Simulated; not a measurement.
C2H6B, charge +1, singlet, geometry from GFN2-xTB (a state made from the parent by changing its charge); HF/def2-TZVPD.

Here is a job for the program.
Input:
```yaml
crystal:
  periodic: [false, false, false]
  atoms:
    - {symbol: C, position_ang: [1.46645058, -0.10379968, 0.02618645]}
    - {symbol: B, position_ang: [0.00000000, 0.00000000, -0.00000000]}
    - {symbol: C, position_ang: [-1.46645058, 0.10379968, -0.02618645]}
    - {symbol: H, position_ang: [1.84218475, -0.95452926, -0.55485971]}
    - {symbol: H, position_ang: [1.96220776, 0.78427985, -0.38377844]}
    - {symbol: H, position_ang: [1.86491814, -0.23104103, 1.03987520]}
    - {symbol: H, position_ang: [-1.95885499, -0.69840063, 0.53643617]}
    - {symbol: H, position_ang: [-1.87725215, 0.05629854, -1.04182287]}
    - {symbol: H, position_ang: [-1.83320351, 1.04339254, 0.40414967]}
basis:
  gaussian:
    orbitals: def2-TZVPD
hamiltonian:
  xc: hf
total_charge: 1
```

### Question
What does the program print? Leave out banner, timings and long lists.

### Answer

```
Functional definition: HF
1043 factors; their error is unknown
mean field evaluation 1: about -2817.3145 eV, gradient 4.3e1 eV
mean field evaluation 2: about -2820.8420 eV, gradient 1.5e1 eV
mean field evaluation 4: about -2821.3828 eV, gradient 3.1e-1 eV
mean field evaluation 8: about -2821.4072 eV, gradient 2.3e-5 eV
mean field -2821.40716534 eV, -103.6848009076 hartree, gradient 2.3e-5 eV, S^2 0.000000; 0 other end points of the search recorded, 0 dependent functions left out
reference -2821.40716534 eV, -103.6848009076 hartree; 11, 11 occupied and 154, 154 virtual orbitals, 1043 factors
Total energy: -2821.40716534 eV, -103.6848009076 hartree
```
